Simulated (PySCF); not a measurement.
# Dy(CH3)3 relaxed at several levels

Computed with PySCF 2.14.0, def2-SVP on the ligands, density fitting, scalar-relativistic core potentials, no spin-orbit coupling, vacuum. Each row is relaxed at its own level from the same template. Distances are means of the shortest metal–ligand contacts, charges and spins Mulliken's; removal energies are rigid, with the ligand's formal charge and no counterpoise, so too large; for an anion taken off a cation in vacuum most of it is the attraction of opposite charges, and multiply charged cations can part far more cheaply with an electron moved from ligand to metal. lcecp potentials hold a fixed number of 4f electrons in the core, out of states, spins and gaps.

```json
{"level": "PBE", "basis on the metal": "lcecp-1-SVP with ECP55", "point group": "C3", "M–CH3 (Å)": "2.363", "charge on M (e)": "0.85", "dipole (D)": "4.20", "removal of one CH3 (eV)": "9.47", "strongest infrared band, degenerate modes summed (cm⁻¹)": "399", "unstable modes (below −25 cm⁻¹)": "0"}
{"level": "r2SCAN", "basis on the metal": "lcecp-1-SVP with ECP55", "point group": "C3h", "M–CH3 (Å)": "2.392", "charge on M (e)": "1.19", "dipole (D)": "0.00", "removal of one CH3 (eV)": "9.47", "strongest infrared band, degenerate modes summed (cm⁻¹)": "–", "unstable modes (below −25 cm⁻¹)": "not given"}
```

**Question.** What does the calculation give for PBE0, lcecp-1-SVP with ECP55?

**Answer.** point group: C3, M–CH3 (Å): 2.363, charge on M (e): 1.08, dipole (D): 4.25, removal of one CH3 (eV): 9.49, unstable modes (below −25 cm⁻¹): not given.
```xyz
13

Dy    0.0000    0.0000   -0.8178
C     2.2136   -0.0001    0.0103
H     2.9912    0.2781   -0.7289
H     2.3147    0.7228    0.8431
H     2.5060   -0.9884    0.4149
C    -1.1067    1.9171    0.0103
H    -1.7364    2.4514   -0.7289
H    -1.7833    1.6432    0.8431
H    -0.3970    2.6644    0.4149
C    -1.1069   -1.9170    0.0103
H    -1.2548   -2.7295   -0.7289
H    -0.5314   -2.3660    0.8431
H    -2.1090   -1.6760    0.4149
```

Moved off a saddle point of the template and relaxed again: PBE, PBE0. One start shape was tried for each, so a minimum needn't be the lowest isomer.

Cost: 10 timed runs behind this (inputs of 13 atoms) took 2.7 s to 3.2 min of wall time each (median 70 s), on 2 threads of Arm Neoverse V1 or Intel Xeon Platinum 8488C (Sapphire Rapids). The hosts were shared, so the times are rough.
